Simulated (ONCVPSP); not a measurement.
**Br: ONCV pseudisation with PBE, fully relativistic reference atom.**

ONCVPSP 4.0.1 was run on this input:

```
# ATOM AND REFERENCE CONFIGURATION
# atsym  z   nc   nv     iexc    psfile
  Br 35.00    6    2        4      upf
#
#   n    l    f
    1    0    2.00
    2    0    2.00
    2    1    6.00
    3    0    2.00
    3    1    6.00
    3    2   10.00
    4    0    2.00
    4    1    5.00
#
# PSEUDOPOTENTIAL AND OPTIMIZATION
# lmax
    1
#
#   l,   rc,      ep,       ncon, nbas, qcut
    0    1.20    0.00    3    7    6.10
    1    1.20    0.00    4    8    7.90
#
# LOCAL POTENTIAL
# lloc, lpopt,  rc(5),   dvloc0
    1    5    1.20    0.00
#
# VANDERBILT-KLEINMAN-BYLANDER PROJECTORs
# l, nproj, debl
    0    2    0.40
    1    0    2.20
#
# MODEL CORE CHARGE
# icmod, fcfact, rcfact
    2    0.35    0.70
#
# LOG DERIVATIVE ANALYSIS
# epsh1, epsh2, depsh
   -2.00    5.00    0.02
#
# OUTPUT GRID
# rlmax, drl
    6.00    0.01
#
# TEST CONFIGURATIONS
# ncnf
    4
# nvcnf
#   n    l    f
    2
    4    0    2.00
    4    1    4.00
#
    2
    4    0    2.00
    4    1    3.00
#
    2
    4    0    2.00
    4    1    2.00
#
    2
    4    0    2.00
    4    1    1.00
#
```

Command:

```bash
oncvpspr.x < Br.dat > Br.out
```

Output (shortened: citation, most of the input echo, consistency checks and plot data are left out):

```
ONCVPSP  (Optimized Norm-Conservinng Vanderbilt PSeudopotential)
relativistic version 4.0.1

#   n    l    f        energy (Ha)
    1    0    2.00    -4.8926118D+02
    2    0    2.00    -6.3659372D+01
    2    1    6.00    -5.5578747D+01    -5.7324448D+01
    3    0    2.00    -8.7454250D+00
    3    1    6.00    -6.2919556D+00    -6.5431014D+00
    3    2   10.00    -2.4347041D+00    -2.4745774D+00
    4    0    2.00    -7.3968938D-01
    4    1    5.00    -2.8292191D-01    -3.0114117D-01

Reference configufation results
  iterations    24
  all-electron total energy (Ha)   -2.60659107D+03

Begin loop to  construct optimized pseudo wave functions
and semi-local pseudopoentials for all angular momenta

WARNING wellstate: negative energy specified for n= 5 l=  0
WARNING scattering state with energy  0.25000000
WARNING will be used for the first projector

   Wellstate for l =  0  n =  5 kap= -1
     eigenvalue =   0.2500
     asymptotic potential =   0.7500
     half-point radius =  5.1478

Calculating optimized projector #   1

 for l=   0

    Fraction of norm inside rc  0.210660
    Optimizing pswf for qcut=   6.09 a_B^-1,  ecut=  18.53 Ha
    Residual kinetic energy error=  3.04D-04 Ha

    Energy error per electron        Cutoff
         Ha          eV             Ha
         0.01000     0.27211        9.52
         0.00100     0.02721       13.13
         0.00010     0.00272       89.30

Calculating optimized projector #   2

 for l=   0

    Fraction of norm inside rc  0.049951
    Optimizing pswf for qcut=   6.09 a_B^-1,  ecut=  18.53 Ha
    Residual kinetic energy error=  8.77D-05 Ha

    Energy error per electron        Cutoff
         Ha          eV             Ha
         0.01000     0.27211        9.08
         0.00100     0.02721       13.62
         0.00010     0.00272       18.45
         0.00001     0.00027      134.74

Calculating optimized projector #   1

 for l=   1

    Fraction of norm inside rc  0.105973
    Optimizing pswf for qcut=   7.90 a_B^-1,  ecut=  31.18 Ha
    Residual kinetic energy error=  1.66D-03 Ha

    Energy error per electron        Cutoff
         Ha          eV             Ha
         0.01000     0.27211       20.45
         0.00100     0.02721       47.59
         0.00010     0.00272      137.28
         0.00001     0.00027      186.91

Calculating optimized projector #   1

 for l=   1

    Fraction of norm inside rc  0.115721
    Optimizing pswf for qcut=   7.90 a_B^-1,  ecut=  31.18 Ha
    Residual kinetic energy error=  1.34D-03 Ha

    Energy error per electron        Cutoff
         Ha          eV             Ha
         0.01000     0.27211       16.56
         0.00100     0.02721       35.38
         0.00010     0.00272      134.97
         0.00001     0.00027      183.22

Construct Vanderbilt / Kleinmman-Bylander projectors

B matrix Hermiticity error, ll=  0  kap= -1
   1   2    5.6821D-05

  Orthonormal projector coefficients -1.1676E+01  1.4023E+00

 Orthonormal scalar projector coefficients, l =  1

 Orthonormal spin-orbit projector coefficients, l =  1

Model core correction analysis
  based on d2Exc/dn_idn_j

d2excae - all-electron derivatives

   -2.441998D-02   -1.906213D-02
   -1.906234D-02   -1.811197D-02

d2excps - pseudofunction derivatives with no core correction

   -3.659685D-02   -2.678541D-02
   -2.678696D-02   -2.482550D-02

rms 2nd derivative error    8.841188E-03

amplitude prefactor, scale prefactor
   12.0266    1.1514

d2excps - pseudofunction derivatives with core correction

   -3.092496D-02   -2.449396D-02
   -2.449448D-02   -2.382505D-02

rms 2nd derivative error    5.787209E-03

Pseudoatom total energy  -13.475250

Diagnostic tests using Vanderbilt-Kleinman-Bylander pseudopotentials
  relativistic with J = L +/- 1/2 projectors

   l  kap   rcore       rmatch      e in        delta e    norm test   slope test

   0  -1   1.2041301   1.2406901  -0.7396894  -0.0000999   1.0000143   1.0004226
run_diag_r: lschvkbbe ERROR   2   0  -1  60  2.50000004E-01  1.75000003E-01
   0  -1   1.2041301   1.2406901   0.2500000  -0.0750000   0.0673088   0.0922630

   1  -2   1.2041301   1.2406901  -0.2829219  -0.0057216   0.9883119   1.0142787
   1   1   1.2041301   1.2406901  -0.3011412   0.0124976   1.0245813   0.9683689

Diagnostic tests using Vanderbilt-Kleinman-Bylander pseudopotentials
  relativistic with scalar and spin-orbit non-local projectors

   l  kap   rcore       rmatch      e in        delta e    norm test   slope test

   0  -1   1.2041301   1.2406901  -0.7396894  -0.0000999   1.0000143   1.0004226
run_diag_r: lschvkbbe ERROR   2   0  -1  60  2.50000004E-01  1.75000003E-01
   0  -1   1.2041301   1.2406901   0.2500000  -0.0750000   0.0673088   0.0922630

   1  -2   1.2041301   1.2406901  -0.2829219  -0.0057216   0.9883119   1.0142787
   1   1   1.2041301   1.2406901  -0.3011412   0.0124976   1.0245813   0.9683689

Ghost test for J = L + 1/2

 Testing for bound ghosts
   n   l    E NL Schr. Eq   E Basis Diag.   E Cutoff

       0                       -6.345829    128.01  WARNING - GHOST(-)
   1   0       -0.739789       -0.715625    128.01

 Testing for highly-localized positive-energy ghosts
       l    <radius>/rc     E Basis Diag.   E Cutoff

Ghost test for J = L - 1/2

 Testing for bound ghosts
   n   l    E NL Schr. Eq   E Basis Diag.   E Cutoff

       0                       -6.345829    128.01  WARNING - GHOST(-)
   1   0       -0.739789       -0.715625    128.01

 Testing for highly-localized positive-energy ghosts
       l    <radius>/rc     E Basis Diag.   E Cutoff

Test configuration 0

   n   l kap    f        eae           eps        diff
   1   0  -1  2.0000 -489.26118357
   2   0  -1  2.0000  -63.65937174
   2   1  -2  4.0000  -55.57874741
   2   1   1  2.0000  -57.32444758
   3   0  -1  2.0000   -8.74542498
   3   1  -2  4.0000   -6.29195562
   3   1   1  2.0000   -6.54310138
   3   2  -3  6.0000   -2.43470415
   3   2   2  4.0000   -2.47457737
   4   0  -1  2.0000   -0.73968938   -0.73978923   -9.99E-05
   4   1  -2  3.3333   -0.28292191   -0.28864355   -5.72E-03
   4   1   1  1.6667   -0.30114117   -0.28864355    1.25E-02

    Total energies and differences
      AE_ref= -2.60659107E+03  AE_tst= -2.60659107E+03  dif=  0.00E+00
      PS_ref= -1.34752503E+01  PS_tst= -1.34752503E+01  dif=  1.60E-14
      PSP excitation error= -1.60E-14

Test configuration 1

   n   l kap    f        eae           eps        diff
   1   0  -1  2.0000 -489.67905578
   2   0  -1  2.0000  -64.07391862
   2   1  -2  4.0000  -55.99371205
   2   1   1  2.0000  -57.73948100
   3   0  -1  2.0000   -9.15758619
   3   1  -2  4.0000   -6.70401685
   3   1   1  2.0000   -6.95522838
   3   2  -3  6.0000   -2.84621685
   3   2   2  4.0000   -2.88612962
   4   0  -1  2.0000   -1.11670969   -1.11650199    2.08E-04
   4   1  -2  2.6667   -0.63516447   -0.64147435   -6.31E-03
   4   1   1  1.3333   -0.65610068   -0.64147435    1.46E-02

    Total energies and differences
      AE_ref= -2.60659107E+03  AE_tst= -2.60612951E+03  dif=  4.62E-01
      PS_ref= -1.34752503E+01  PS_tst= -1.30141889E+01  dif=  4.61E-01
      PSP excitation error=  5.00E-04

Test configuration 2

   n   l kap    f        eae           eps        diff
   1   0  -1  2.0000 -490.16443625
   2   0  -1  2.0000  -64.55284275
   2   1  -2  4.0000  -56.47341894
   2   1   1  2.0000  -58.21931922
   3   0  -1  2.0000   -9.63183123
   3   1  -2  4.0000   -7.17802926
   3   1   1  2.0000   -7.42937845
   3   2  -3  6.0000   -3.31915193
   3   2   2  4.0000   -3.35914170
   4   0  -1  2.0000   -1.53719409   -1.53674969    4.44E-04
   4   1  -2  2.0000   -1.02941119   -1.03640923   -7.00E-03
   4   1   1  1.0000   -1.05323447   -1.03640924    1.68E-02

    Total energies and differences
      AE_ref= -2.60659107E+03  AE_tst= -2.60529284E+03  dif=  1.30E+00
      PS_ref= -1.34752503E+01  PS_tst= -1.21783459E+01  dif=  1.30E+00
      PSP excitation error=  1.33E-03

Test configuration 3

   n   l kap    f        eae           eps        diff
   1   0  -1  2.0000 -490.70834958
   2   0  -1  2.0000  -65.08671566
   2   1  -2  4.0000  -57.00848898
   2   1   1  2.0000  -58.75459206
   3   0  -1  2.0000  -10.15834849
   3   1  -2  4.0000   -7.70415034
   3   1   1  2.0000   -7.95572325
   3   2  -3  6.0000   -3.84360168
   3   2   2  4.0000   -3.88371088
   4   0  -1  2.0000   -1.99159207   -1.99137012    2.22E-04
   4   1  -2  1.3333   -1.45692914   -1.46519754   -8.27E-03
   4   1   1  0.6667   -1.48380964   -1.46519755    1.86E-02

    Total energies and differences
      AE_ref= -2.60659107E+03  AE_tst= -2.60404372E+03  dif=  2.55E+00
      PS_ref= -1.34752503E+01  PS_tst= -1.09301153E+01  dif=  2.55E+00
      PSP excitation error=  2.22E-03

Test configuration 4

psatom_r: WARNING lschvkbb convergence error n,l,kap,iter=   1   0  -1

0
ea(ii),et,emin,emax -2.244031E+00 -2.288993E+00 -2.288993E+00 -2.288993E+00

psatom_r: WARNING lschvkbb convergence error n,l,kap,iter=   1   0  -1

5
ea(ii),et,emin,emax -2.430365E+00 -2.526823E+00 -2.526823E+00 -2.526823E+00

psatom_r: WARNING lschvkbb convergence error n,l,kap,iter=   1   0  -1

8
ea(ii),et,emin,emax -2.452730E+00 -2.498160E+00 -2.498160E+00 -2.498160E+00

psatom_r: WARNING lschvkbb convergence error n,l,kap,iter=   1   0  -1

;
ea(ii),et,emin,emax -2.458606E+00 -2.513233E+00 -2.513233E+00 -2.513233E+00

psatom_r: WARNING lschvkbb convergence error n,l,kap,iter=   1   0  -1

>
ea(ii),et,emin,emax -2.460808E+00 -2.519021E+00 -2.519021E+00 -2.519021E+00

psatom_r: WARNING lschvkbb convergence error n,l,kap,iter=   1   0  -1

A
ea(ii),et,emin,emax -2.461871E+00 -2.517215E+00 -2.517215E+00 -2.517215E+00

psatom_r: WARNING lschvkbb convergence error n,l,kap,iter=   1   0  -1

D
ea(ii),et,emin,emax -2.462744E+00 -2.517225E+00 -2.517225E+00 -2.517225E+00

psatom_r: WARNING lschvkbb convergence error n,l,kap,iter=   1   0  -1

G
ea(ii),et,emin,emax -2.463591E+00 -2.517540E+00 -2.517540E+00 -2.517540E+00

psatom_r: WARNING lschvkbb convergence error n,l,kap,iter=   1   0  -1

J
ea(ii),et,emin,emax -2.464360E+00 -2.517640E+00 -2.517640E+00 -2.517640E+00

psatom_r: WARNING lschvkbb convergence error n,l,kap,iter=   1   0  -1

M
ea(ii),et,emin,emax -2.465030E+00 -2.517639E+00 -2.517639E+00 -2.517639E+00

psatom_r: WARNING lschvkbb convergence error n,l,kap,iter=   1   0  -1

P
ea(ii),et,emin,emax -2.465615E+00 -2.517624E+00 -2.517624E+00 -2.517624E+00

psatom_r: WARNING lschvkbb convergence error n,l,kap,iter=   1   0  -1

Q
ea(ii),et,emin,emax -2.465615E+00 -2.466535E+00 -2.466535E+00 -2.466535E+00

psatom_r: WARNING lschvkbb convergence error n,l,kap,iter=   1   0  -1

R
ea(ii),et,emin,emax -2.465615E+00 -2.219054E+00 -2.219054E+00 -2.219054E+00

psatom_r: WARNING lschvkbb convergence error n,l,kap,iter=   2   1  -2

R
ea(ii),et,emin,emax -1.914998E+00 -1.723498E+00 -1.723498E+00 -1.723498E+00
run_config_r: WARNING for fully non-local PS atom,
 WARNING no output for configuration 5
```

Note: ghosts flagged at negative energy: s at -172.7 eV; no localised positive-energy state flagged. A true bound ghost makes a file unfit for plane-wave use. The potential misses its own reference levels by up to 0.3 eV.

The run took about 2.6 s on one core of a shared server CPU.
